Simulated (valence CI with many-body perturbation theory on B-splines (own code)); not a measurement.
The numbers below are computed, except where a source is named.
## Ladder of approximations for Bk³⁴⁺

Level of theory: valence CI with perturbative core correlation (CI+MBPT): three valence electrons over a frozen Dirac-Fock core [Kr] 4d10 4f14, a basis of 11 s, 11 p, 9 d, 7 f, 5 g, 2 h, 1 i functions for each j, with the one-electron correlation potential Σ1, the two-electron term Σ2, the three-electron term Σ3, Breit, model QED; selected CI, second order for the rest (own B-spline code, finite nucleus).

The last digits are not significant, and no measured levels were compared; by estimate large intervals hold to a few tenths of a per cent, small ones and those within an open d or f shell to about a per cent. The list stops below the first excitations out of the core.

Each rung adds one term. CI alone is the Dirac-Coulomb CI over the frozen core; QED comes last and gives the full result, which names the levels. Energies are above (5s^2 5p1/2) J=1/2 on the same rung, in cm⁻¹.

Levels are named by their leading jj configuration (3d3/2^4 stands for four electrons in 3d with j = 3/2), which in mixed levels can hold well under half, so a name can repeat and another be missing. Letters in brackets count levels of one name in rising energy.

```
                     Level  CI alone     + Σ1     + Σ2     + Σ3  + Breit     Full
        (5s 5p1/2^2) J=1/2    628616   628703   630150   630159   635968   628337
        (5s^2 5p3/2) J=3/2    826868   832916   835258   835291   826460   826766
(5s 5p1/2 5p3/2) J=3/2 [a]   1375340  1381360  1390890  1391040  1388020  1380720
    (5s 5p1/2 5p3/2) J=5/2   1426250  1432360  1438440  1438530  1435280  1428020
(5s 5p1/2 5p3/2) J=3/2 [b]   1493160  1499360  1499000  1499020  1495750  1488590
    (5s 5p1/2 5p3/2) J=1/2   1503830  1509950  1505230  1505270  1502240  1494970
```

(1) How does the ionisation energy move along the ladder, and which term matters most?

Results:

(1) CI alone 1239.6, + Σ1 1242.8, + Σ2 1243.2, + Σ3 1243.2, + Breit 1241.1, + QED 1241.0 eV. The largest step is Σ1, 3.2 eV. NIST lists 1240 ± 60 eV (theoretical).

Cost: the calculation behind this needed 2.6 min of wall time on one thread of Arm Neoverse N1. The host was shared with other jobs.
